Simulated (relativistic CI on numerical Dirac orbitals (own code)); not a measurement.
Calculated at this level of theory: Dirac-Coulomb-Breit CI, KLI orbitals optimised for each configuration, QED by a radiative potential, unscaled Slater integrals (own radial code, finite nucleus).

The strongest absorption lines from the ground level of an ion, among the configurations computed and to levels below about 11000 eV (vacuum wavelength in nm, gf): 0.11347 (0.029), 0.11520 (0.031), 0.12932 (0.057), 0.13335 (0.071), 0.17467 (0.15), 0.19014 (0.27), 0.74555 (0.89), 4.9430 (0.059).

Question: Which ion is it?
A. Bk⁸⁶⁺
B. Rf⁹³⁺
C. Rg¹⁰⁰⁺
D. Bk⁸⁸⁺

Answer: A. Bk⁸⁶⁺ has 11 electrons and the ground level 3s 2S_1/2; the strongest line goes to 3p 2P°_3/2. The pattern of lines fixes the number of electrons, and along that sequence the line energies rise steadily with the charge (about as its square where n changes within one kind of shell, about linearly where n is kept but much faster in heavy ions where fine structure, which grows about as Z⁴, sets the gap, and irregularly where shells cross), which fixes Z. Configurations outside the model, such as inner-shell arrays, can give stronger lines. At this charge energies of transitions that change n are usually good to better than 1 %, and those within a shell (Δn = 0) to a few per cent.

Cost: the run behind this needed 0.41 s (wall time) on one thread (processor not recorded).
